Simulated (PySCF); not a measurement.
## Computed properties of B(H)2(OH)(HNMe2) (C2H10BNO), SMILES OB.CNC (of its parts, which are bonded in the computed structure), neutral, multiplicity 1

B(H)2(OH)(HNMe2) (C2H10BNO), SMILES OB.N(C)C (of its parts, which are bonded in the computed structure), neutral, multiplicity 1. Geometry: PBE0-D3(BJ)/def2-SVP. The structure was generated by enumeration; whether it is a known compound was not checked. Other conformers were not sampled. All values are computed for the isolated molecule unless a solvent is named; none is compared with measurement here.

**Structure.** All 39 harmonic modes at PBE0-D3(BJ)/def2-SVP (PySCF) are real, so it is a minimum.

**Vibrations.** The strongest infrared lines (harmonic, unscaled, degenerate partners summed) lie at 2434 cm⁻¹ (299 km/mol, H 89 %, B 11 %), 2381 cm⁻¹ (175 km/mol, H 95 %), 1141 cm⁻¹ (128 km/mol, H 80 %, B 12 %). The softest mode is at 104 cm⁻¹ and the zero-point energy is 83.7 kcal/mol.

**Electronic structure.** B3LYP/def2-TZVP (PySCF) places the frontier levels at -6.77 and 0.35 eV, a gap of 7.12 eV, and gives a dipole moment of 4.64 D and a mean polarisability of 55.5 bohr³. PBE/def2-TZVP (PySCF) at the same geometry gives -5.51 and -0.15 eV, so its gap is 1.76 eV narrower. An orbital gap is neither the optical nor the fundamental gap.

**Excitations.** TDA-ωB97X/def2-SVPD (PySCF) has S1 at 7.13 eV (174 nm, f = 0.016, weak); the most intense of the 10 singlets computed lies at 9.05 eV (f = 0.13). T1 (TDA) is at 6.99 eV, 0.14 eV under S1. TDA-PBE/def2-SVPD (PySCF) puts S1 at 5.15 eV. No vertical singlet excitation falls in the visible range (under 3.1 eV).

**NMR.** GIAO shifts at B3LYP/pcSseg-1 (PySCF) (non-relativistic, atoms alike by connectivity averaged): ¹³C at 39.6 ppm against TMS; ¹H from 1.0 to 3.1 ppm against TMS; ¹¹B at -11.5 ppm against BF3.
